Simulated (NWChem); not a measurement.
Everything below was run with NWChem. System: C₂H₅NOSi, charge 0, spin multiplicity 1, at a geometry optimised with PBE/def2-SVP. The structure started from a generated list of species. Level: B3LYP/def2-TZVP, VWN1-RPA local correlation.

The NWChem input:

```
start mol
memory heap 200 mb stack 800 mb global 1000 mb
geometry units angstroms nocenter noautoz noautosym
  Si     1.558591     0.451439     0.012728
  C     -0.048261    -0.535111     0.361438
  N     -1.148792     0.272395     0.903747
  C     -1.713620     0.027664    -0.239853
  O     -0.815082    -0.763868    -0.901816
  H      1.181402     1.679187    -0.760760
  H      2.188315     0.818217     1.325287
  H      2.507796    -0.402772    -0.778875
  H      0.107943    -1.502847     0.885997
  H     -2.672239     0.336939    -0.691054
end
basis spherical
  * library def2-tzvp
end
dft
  xc b3lyp
  semidirect memsize 60000000 filesize 0
  iterations 100
end
task dft energy
```

Part of the output:

```
             Northwest Computational Chemistry Package (NWChem) 7.3.0
             --------------------------------------------------------

                                NWChem Input Module
                                -------------------

 Scaling coordinates for geometry "geometry" by  1.889725989
 (inverse scale =  0.529177249)

                             Geometry "geometry" -> ""
                             -------------------------

 Output coordinates in angstroms (scale by  1.889725989 to convert to a.u.)

  No.       Tag          Charge          X              Y              Z
 ---- ---------------- ---------- -------------- -------------- --------------
    1 Si                  14.0000     1.55859100     0.45143900     0.01272800
    2 C                    6.0000    -0.04826100    -0.53511100     0.36143800
    3 N                    7.0000    -1.14879200     0.27239500     0.90374700
    4 C                    6.0000    -1.71362000     0.02766400    -0.23985300
    5 O                    8.0000    -0.81508200    -0.76386800    -0.90181600
    6 H                    1.0000     1.18140200     1.67918700    -0.76076000
    7 H                    1.0000     2.18831500     0.81821700     1.32528700
    8 H                    1.0000     2.50779600    -0.40277200    -0.77887500
    9 H                    1.0000     0.10794300    -1.50284700     0.88599700
   10 H                    1.0000    -2.67223900     0.33693900    -0.69105400

 Effective nuclear repulsion energy (a.u.)     216.8666802907

            Nuclear Dipole moment (a.u.)
            ----------------------------
        X                 Y               Z
 ---------------- ---------------- ----------------
     0.0000094486     0.0000170075    -0.0000037795


 Summary of "ao basis" -> "" (spherical)
 ------------------------------------------------------------------------------
       Tag                 Description            Shells   Functions and Types
 ---------------- ------------------------------  ------  ---------------------
 *                         def2-tzvp                  on all atoms

                                 NWChem DFT Module
                                 -----------------

 Summary of "ao basis" -> "ao basis" (spherical)
 ------------------------------------------------------------------------------
       Tag                 Description            Shells   Functions and Types
 ---------------- ------------------------------  ------  ---------------------
 Si                        def2-tzvp                13       37   5s5p2d1f
 C                         def2-tzvp                11       31   5s3p2d1f
 N                         def2-tzvp                11       31   5s3p2d1f
 O                         def2-tzvp                11       31   5s3p2d1f
 H                         def2-tzvp                 4        6   3s1p

 Summary of "ao basis" -> "ao basis" (spherical)
 ------------------------------------------------------------------------------
       Tag                 Description            Shells   Functions and Types
 ---------------- ------------------------------  ------  ---------------------
 Si                        def2-tzvp                13       37   5s5p2d1f
 C                         def2-tzvp                11       31   5s3p2d1f
 N                         def2-tzvp                11       31   5s3p2d1f
 O                         def2-tzvp                11       31   5s3p2d1f
 H                         def2-tzvp                 4        6   3s1p

            General Information
            -------------------
          SCF calculation type: DFT
          Wavefunction type:  closed shell.
          No. of atoms     :    10
          No. of electrons :    46
           Alpha electrons :    23
            Beta electrons :    23
          Charge           :     0
          Spin multiplicity:     1
          Use of symmetry is: off; symmetry adaption is: off
          Maximum number of iterations: 100
          AO basis - number of functions:   191
                     number of shells:    77
          Convergence on energy requested:  1.00D-06
          Convergence on density requested:  1.00D-05
          Convergence on gradient requested:  5.00D-04

              XC Information
              --------------
                         B3LYP Method XC Potential
                     Hartree-Fock (Exact) Exchange  0.200
                        Slater Exchange Functional  0.800 local
                    Becke 1988 Exchange Functional  0.720 non-local
              Lee-Yang-Parr Correlation Functional  0.810
                  VWN I RPA Correlation Functional  0.190 local

             Grid Information
             ----------------
          Grid used for XC integration:  medium
          Radial quadrature: Mura-Knowles
          Angular quadrature: Lebedev.
          Tag              B.-S. Rad. Rad. Pts. Rad. Cut. Ang. Pts.
          ---              ---------- --------- --------- ---------
          Si                  1.10       88          12.0       590
          C                   0.70       49          12.0       434
          N                   0.65       49          11.0       434
          O                   0.60       49          11.0       434
          H                   0.35       45          13.0       434
          Grid pruning is: on
          Number of quadrature shells:   509
          Spatial weights used:  Erf1

          Convergence Information
          -----------------------
          Convergence aids based upon iterative change in
          total energy or number of iterations.
          Levelshifting, if invoked, occurs when the
          HOMO/LUMO gap drops below (HL_TOL):  1.00D-02
          DIIS, if invoked, will attempt to extrapolate
          using up to (NFOCK): 10 stored Fock matrices.

                    Damping( 0%)  Levelshifting(0.5)       DIIS
                  --------------- ------------------- ---------------
          dE  on:    start            ASAP                start
          dE off:    2 iters        100 iters           100 iters

      Screening Tolerance Information
      -------------------------------
          Density screening/tol_rho:  1.00D-10
          AO Gaussian exp screening on grid/accAOfunc:  14
          CD Gaussian exp screening on grid/accCDfunc:  20
          XC Gaussian exp screening on grid/accXCfunc:  20
          Schwarz screening/accCoul:  1.00D-08

      Superposition of Atomic Density Guess
      -------------------------------------

 Sum of atomic energies:        -495.77297197

      Non-variational initial energy
      ------------------------------

 Total energy =    -498.197713
 1-e energy   =   -1112.096007
 2-e energy   =     397.031613
 HOMO         =      -0.350911
 LUMO         =      -0.307381

------------------------------------------------------------
EAF file 0: "./mol.aoints.0" size=524288 bytes
------------------------------------------------------------
               write      read    awrite     aread      wait
               -----      ----    ------     -----      ----
     calls:        1         0         0         0         0
   data(b): 5.24e+05  0.00e+00  0.00e+00  0.00e+00
   time(s): 0.00e+00  0.00e+00  0.00e+00  0.00e+00  0.00e+00
rate(mb/s): 0.00e+00  0.00e+00
------------------------------------------------------------

   convergence    iter        energy       DeltaE   RMS-Dens  Diis-err    time
 ---------------- ----- ----------------- --------- --------- ---------  ------
 d= 0,ls=0.0,diis     1   -495.9359523889 -7.13D+02  5.68D+00  1.39D+01    13.8
 d= 0,ls=0.0,diis     2   -497.8455031753 -1.91D+00  9.95D-03  7.65D+00    21.2
 d= 0,ls=0.0,diis     3   -498.3965709789 -5.51D-01  4.42D-03  3.36D+00    28.8
 d= 0,ls=0.0,diis     4   -498.6625747567 -2.66D-01  2.19D-03  6.90D-01    36.2
 d= 0,ls=0.0,diis     5   -498.7229273219 -6.04D-02  7.08D-04  6.98D-02    46.1
  Resetting Diis
 d= 0,ls=0.0,diis     6   -498.7292546044 -6.33D-03  2.70D-04  1.05D-02    55.5
 d= 0,ls=0.0,diis     7   -498.7302793270 -1.02D-03  1.29D-04  5.45D-04    64.1
 d= 0,ls=0.0,diis     8   -498.7301998664  7.95D-05  7.58D-05  1.40D-03    71.7
 d= 0,ls=0.0,diis     9   -498.7303352919 -1.35D-04  1.30D-05  1.91D-05    80.4
 d= 0,ls=0.0,diis    10   -498.7303372060 -1.91D-06  3.63D-06  2.03D-06    88.3
 d= 0,ls=0.0,diis    11   -498.7303373879 -1.82D-07  1.18D-06  2.78D-07    96.6

         Total DFT energy =     -498.730337387936
      One electron energy =    -1115.313347025286
           Coulomb energy =      448.823620991631
    Exchange-Corr. energy =      -49.107291645027
 Nuclear repulsion energy =      216.866680290746

 Numeric. integr. density =       46.000004772615

     Total iterative time =     95.3s

                       DFT Final Molecular Orbital Analysis
                       ------------------------------------

 Vector   21  Occ=2.000000D+00  E=-3.273811D-01
              MO Center=  1.6D-02, -2.6D-01, -3.2D-02, r^2= 3.0D+00
   Bfn.  Coefficient  Atom+Function         Bfn.  Coefficient  Atom+Function
  ----- ------------  ---------------      ----- ------------  ---------------
   137      0.201169   5 O  py               43     -0.197301   2 C  px
    15      0.192444   1 Si px              136      0.173390   5 O  px
   140      0.168777   5 O  py               46     -0.164103   2 C  px
    44     -0.156271   2 C  py              139      0.141922   5 O  px
   143      0.126587   5 O  py               47     -0.121418   2 C  py

 Vector   22  Occ=2.000000D+00  E=-3.041058D-01
              MO Center= -1.1D+00,  8.5D-02,  5.7D-01, r^2= 1.9D+00
   Bfn.  Coefficient  Atom+Function         Bfn.  Coefficient  Atom+Function
  ----- ------------  ---------------      ----- ------------  ---------------
    76      0.286276   3 N  pz               79      0.222899   3 N  pz
   138      0.216868   5 O  pz               72      0.192298   3 N  s
   141      0.182886   5 O  pz               75      0.181401   3 N  py
    82      0.174948   3 N  pz               73      0.170475   3 N  s
    78      0.145046   3 N  py              144      0.135626   5 O  pz

 Vector   23  Occ=2.000000D+00  E=-2.873633D-01
              MO Center= -9.9D-01, -7.9D-02,  1.7D-01, r^2= 2.1D+00
   Bfn.  Coefficient  Atom+Function         Bfn.  Coefficient  Atom+Function
  ----- ------------  ---------------      ----- ------------  ---------------
    75      0.259691   3 N  py               78      0.219392   3 N  py
   137     -0.208717   5 O  py              140     -0.173374   5 O  py
   106      0.160094   4 C  py               81      0.159055   3 N  py
   143     -0.148723   5 O  py               74      0.141528   3 N  px
   109      0.139133   4 C  py               77      0.118723   3 N  px

 Vector   24  Occ=0.000000D+00  E=-1.769363D-02
              MO Center= -1.1D+00,  5.3D-02,  2.6D-02, r^2= 3.5D+00
   Bfn.  Coefficient  Atom+Function         Bfn.  Coefficient  Atom+Function
  ----- ------------  ---------------      ----- ------------  ---------------
     5      0.447545   1 Si s               112      0.430029   4 C  py
   182     -0.412478   9 H  s                19     -0.367850   1 Si py
    81     -0.293144   3 N  py              111      0.283086   4 C  px
   106      0.263302   4 C  py               50     -0.259965   2 C  py
   109      0.259251   4 C  py              176     -0.255652   8 H  s

 Vector   25  Occ=0.000000D+00  E= 7.851457D-03
              MO Center=  1.6D+00,  2.8D-01,  4.7D-02, r^2= 5.8D+00
   Bfn.  Coefficient  Atom+Function         Bfn.  Coefficient  Atom+Function
  ----- ------------  ---------------      ----- ------------  ---------------
    42      2.337879   2 C  s                18      1.162286   1 Si px
    19      0.881416   1 Si py              182     -0.781259   9 H  s
     5     -0.523595   1 Si s               164     -0.434355   6 H  s
   104     -0.419640   4 C  s               170     -0.409003   7 H  s
    49      0.392665   2 C  px              176     -0.308960   8 H  s

 Vector   26  Occ=0.000000D+00  E= 1.410808D-02
              MO Center=  5.2D-01, -1.4D-01,  1.9D-02, r^2= 4.6D+00
   Bfn.  Coefficient  Atom+Function         Bfn.  Coefficient  Atom+Function
  ----- ------------  ---------------      ----- ------------  ---------------
    20      0.777131   1 Si pz               73     -0.724154   3 N  s
   135      0.721078   5 O  s               170     -0.719463   7 H  s
   164      0.490613   6 H  s                51      0.404289   2 C  pz
   176      0.380010   8 H  s               113      0.364427   4 C  pz
    42     -0.293108   2 C  s                50      0.247624   2 C  py

 center of mass
 --------------
 x =  -0.07215886 y =  -0.02013491 z =   0.00057161

 moments of inertia (a.u.)
 ------------------
         201.853300528829         -95.283693165579         -16.083271494601
         -95.283693165579         653.261635787280         -38.464188448361
         -16.083271494601         -38.464188448361         634.101035026050

     Multipole analysis of the density
     ---------------------------------

     L   x y z        total         alpha         beta         nuclear
     -   - - -        -----         -----         ----         -------
     0   0 0 0      0.000000    -23.000000    -23.000000     46.000000

     1   1 0 0      0.135640      0.067815      0.067815      0.000009
     1   0 1 0     -0.174821     -0.087419     -0.087419      0.000017
     1   0 0 1     -0.267958     -0.133977     -0.133977     -0.000004

     2   2 0 0    -25.511133   -165.991251   -165.991251    306.471368
     2   1 1 0     -0.185108    -25.470539    -25.470539     50.755970
     2   1 0 1      2.517751     -4.530715     -4.530715     11.579181
     2   0 2 0    -28.431346    -42.403178    -42.403178     56.375010
     2   0 1 1     -2.443875     -9.561474     -9.561474     16.679073
     2   0 0 2    -30.954638    -46.829640    -46.829640     62.704642

 Task  times  cpu:       96.7s     wall:       96.7s

 Total times  cpu:       96.7s     wall:       96.7s
```
